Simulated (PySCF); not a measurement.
How the method moves the HOMO and LUMO of `BCBB(C)C`

C3H11B3.
SMILES with atom numbers: `[BH2:1][CH2:2][BH:3][B:4]([CH3:5])[CH3:6]` (hydrogens: H7, H8 on B1; H9, H10 on C2; H11 on B3; H12, H13, H14 on C5; H15, H16, H17 on C6)

Geometry (PBE0-D3(BJ)/def2-SVP, Å), atoms numbered from 1 in this order:
```xyz
17
C3H11B3 angstrom
B      2.623   -0.682   -1.312
C      1.362    0.191   -1.490
B      0.819    0.466   -0.034
B     -0.783    0.229    0.402
C     -1.846    1.391    0.334
C     -1.252   -1.196    0.888
H      2.612   -1.866   -1.569
H      3.632   -0.197   -0.853
H      0.603   -0.154   -2.204
H      1.699    1.226   -1.720
H      1.626    0.868    0.786
H     -2.882    1.036    0.211
H     -1.800    1.866    1.334
H     -1.639    2.189   -0.395
H     -1.633   -1.688   -0.030
H     -0.471   -1.856    1.293
H     -2.103   -1.158    1.587
```

Basis pcSseg-1 throughout (PySCF), one geometry. The structure is a single PBE0-D3(BJ)/def2-SVP conformer in the gas phase; no vibrational or solvent corrections.

**Question.** How do the orbital energies, the gap and the dipole change with the method?

**Answer.** 
```csv
method,kind,HOMO (eV),LUMO (eV),gap (eV),μ (D),SCF cycles
BLYP,GGA,-6.07,-2.40,3.66,1.34,13
OPBE,GGA,-6.09,-2.37,3.71,1.40,13
B97-D,GGA,-6.15,-2.36,3.79,1.32,13
PBE,GGA,-6.15,-2.57,3.58,1.39,14
KT2,GGA,-6.21,-2.62,3.60,1.34,13
LDA,LDA,-6.23,-2.85,3.38,1.47,13
KT3,GGA,-6.25,-2.48,3.77,1.30,12
BP86,GGA,-6.26,-2.63,3.63,1.38,14
B97-2,global hybrid,-7.16,-1.58,5.58,1.20,12
B3LYP,global hybrid,-7.23,-1.81,5.42,1.20,12
PBE0,global hybrid,-7.40,-1.61,5.79,1.22,12
mPW1PW91,global hybrid,-7.44,-1.59,5.85,1.20,12
BHandHLYP,global hybrid,-8.62,-0.56,8.07,1.05,11
CAM-B3LYP,range-separated hybrid,-8.80,-0.50,8.31,1.13,12
wB97X-D,range-separated hybrid,-9.29,0.28,9.56,1.11,13
LC-wPBE,range-separated hybrid,-10.13,0.69,10.82,1.10,13
HF,Hartree–Fock,-10.46,1.97,12.42,0.90,10
```

The HOMO spans 4.39 eV, from BLYP down to HF, and the gap runs from 3.38 eV (LDA) to 12.42 eV (HF). Over the methods BLYP (0 %), OPBE (0 %), B97-D (0 %), PBE (0 %), KT2 (0 %), LDA (0 %), KT3 (0 %), BP86 (0 %), B97-2 (21 %), B3LYP (20 %), PBE0 (25 %), mPW1PW91 (25 %), BHandHLYP (50 %), HF (100 %), a straight line through the gap against the share of exact exchange rises by 0.88 eV for each 10 % (correlation coefficient 0.999). The dipole ranges from 0.90 D (HF) to 1.47 D (LDA). This basis has no diffuse functions.

Run times: 17 timed runs behind this (inputs of 17 atoms) took 5.2 to 42 s of wall time each (median 19 s), on one thread (processor not recorded). Among them: HF/pcSseg-1 NMR shielding, 5.2 s; PBE0/pcSseg-1 NMR shielding, 14 s; OPBE/pcSseg-1 NMR shielding, 19 s; KT2/pcSseg-1 NMR shielding, 20 s; BHandHLYP/pcSseg-1 NMR shielding, 23 s; LC-wPBE/pcSseg-1 NMR shielding, 42 s. This isn't a like-for-like benchmark.
